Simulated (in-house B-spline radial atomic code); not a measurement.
Inner-shell binding energies (edges) and X-ray emission energies of free atoms and ions, as differences of relaxed hole-state energies with first-order Breit, QED and recoil terms, without correlation or multiplet splittings, in NIST's listed ground configurations. For neutral atoms such line energies lie within some 1 to 5 eV of tabulated X-ray lines (up to 20 eV for the heaviest). K = 1s, L1 = 2s, M5 = 3d5/2, N7 = 4f7/2. A dash marks a subshell that is part filled or wasn't run, or a line left out. Computed with an all-electron radial atomic-structure program (B-spline basis): Dirac-Hartree-Fock, average of the configuration, finite nuclei.

```
 ion           configuration  K edge (eV)  L1 edge (eV)  M5 edge (eV)  M5-N7 (eV)
  Tl  [Xe] 4f14 5d10 6s2 6p1      85531.7       15359.5       2396.37     2272.59
 Pb+  [Xe] 4f14 5d10 6s2 6p1        88015       15882.9       2500.28     2348.27
Bi2+  [Xe] 4f14 5d10 6s2 6p1        90549       16420.9       2608.16     2425.23
Po3+  [Xe] 4f14 5d10 6s2 6p1            ?             ?             ?           ?
At4+  [Xe] 4f14 5d10 6s2 6p1      95772.3       17540.5       2834.82     2583.01
Rn5+  [Xe] 4f14 5d10 6s2 6p1            ?             ?             ?           ?
Fr6+  [Xe] 4f14 5d10 6s2 6p1       101204       18719.2       3075.18     2745.95
Ra7+  [Xe] 4f14 5d10 6s2 6p1       104003       19331.7       3200.31     2829.35
```

(1) Fill in the row of Po3+.

(2) Fill in the row of Rn5+.

Answers

(1) K edge (eV): 93133.8; L1 edge (eV): 16973.2; M5 edge (eV): 2719.73; M5-N7 (eV): 2503.48.

(2) K edge (eV): 98459.2; L1 edge (eV): 18122; M5 edge (eV): 2953.33; M5-N7 (eV): 2663.84.

Cost: 40 timed runs behind this took 0.96 to 3 s of wall time each (median 1.7 s), on one thread (processor not recorded).
